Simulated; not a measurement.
Task: These are the eigenvalues of the occupied orbitals of an atom or ion with whole-number occupations (hartree). Method: Dirac Kohn-Sham, LDA (Slater exchange, Perdew-Wang correlation), spin-unpolarised, spherical densities, finite nucleus; Fermi nuclear charge, rms radius of each element as measured or else 0.836 A^(1/3) + 0.57 fm; computed with a radial shooting solver on a logarithmic mesh with Libxc functionals.

orbital  eigenvalue
1s1/2     -4714.319
2s1/2     -895.5927
2p1/2     -866.2678
2p3/2     -692.2883
3s1/2     -229.6036
3p1/2     -215.9365
3p3/2     -175.4083
3d3/2     -153.5642
3d5/2     -145.5371
4s1/2     -60.36148
4p1/2     -54.06841
4p3/2     -43.26654
4d3/2     -33.20489
4d5/2     -31.24679
4f5/2     -17.98310
4f7/2     -17.45437
5s1/2     -14.14307
5p1/2     -11.60488
5p3/2      -8.90215
5d3/2      -5.16859
5d5/2      -4.76696
6s1/2      -2.60841
6p1/2      -1.86066
6p3/2      -1.42548
5f5/2      -0.81371
5f7/2      -0.76413
7p1/2      -0.48007

Which element is it, and in what charge state? The configuration may be excited. Open shells, if any, fill j = l - 1/2 first.

Result: Z = 96, curium, charge +2: Cm2+ in [Hg] 5f8 6p5 7p1. The list shows which subshells hold electrons but not how many an open one holds; the 1s level, -4714.3 hartree, gives Z - s = 97.1 by -(Z - s)^2/2, which with screening and relativity narrows Z to a few neighbours, and the depths of the outer levels then fix element, charge and occupations together.

Timing: the run behind this took 0.28 s on one thread (processor not recorded).
